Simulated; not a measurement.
Input (B3LYP-D3(BJ)/def2-TZVP):

Input:
```yaml
crystal:
  periodic: [false, false, false]
  atoms:
    - {symbol: F, position_ang: [-0.84206612, -1.04694131, 0.03115391]}
    - {symbol: C, position_ang: [-0.15987067, 0.01215755, 0.01613458]}
    - {symbol: F, position_ang: [-0.84040682, 1.07203996, -0.01222847]}
    - {symbol: I, position_ang: [1.85654788, 0.01028415, 0.03498337]}
basis:
  gaussian:
    orbitals: def2-TZVP
hamiltonian:
  xc: b3lyp
  dispersion: d3bj
total_charge: 1
relax: {f_tol: 0.002, max_steps: 150}
```

End of the output:

```
reference -14567.01755814 eV, -535.3280213826 hartree; 24, 24 occupied and 119, 119 virtual orbitals, 903 factors
relax step   4: F+E_penalty+E_count = -14567.14851399 eV  Δ(F+E_penalty+E_count) = -1.727e-4 eV  max|allowed force component| = 1.187e-3 eV/Å  Δτ_max = 0.0022 Å  (35 SCF iters, accepted)
integrals: 0.05 GiB planned
903 factors; their error is unknown
mean field: 0.51 GiB planned
mean field evaluation 64: about -14567.0174 eV, gradient 1.6e-5 eV
mean field -14567.01737124 eV, -535.3280145139 hartree, gradient 7.9e-6 eV, S^2 0.000000; 1 other end points of the search recorded, 0 dependent functions left out
the calculation of the forces begins
reference -14567.01755814 eV, -535.3280213826 hartree; 24, 24 occupied and 119, 119 virtual orbitals, 903 factors
Total energy: -14567.14870089 eV, -535.3328407897 hartree
Atom 0 at    -0.840978    -1.045224     0.031220 Å, force     0.000709     0.001187    -0.000091 eV/Å
Atom 1 at    -0.154226     0.012004     0.016012 Å, force    -0.001080     0.000014     0.000187 eV/Å
Atom 2 at    -0.838945     1.070286    -0.012088 Å, force     0.000671    -0.001184    -0.000043 eV/Å
Atom 3 at     1.848353     0.010474     0.034900 Å, force    -0.000301    -0.000017    -0.000053 eV/Å
Dipole moment:    -0.151839     0.000116    -0.001435 e Å
```
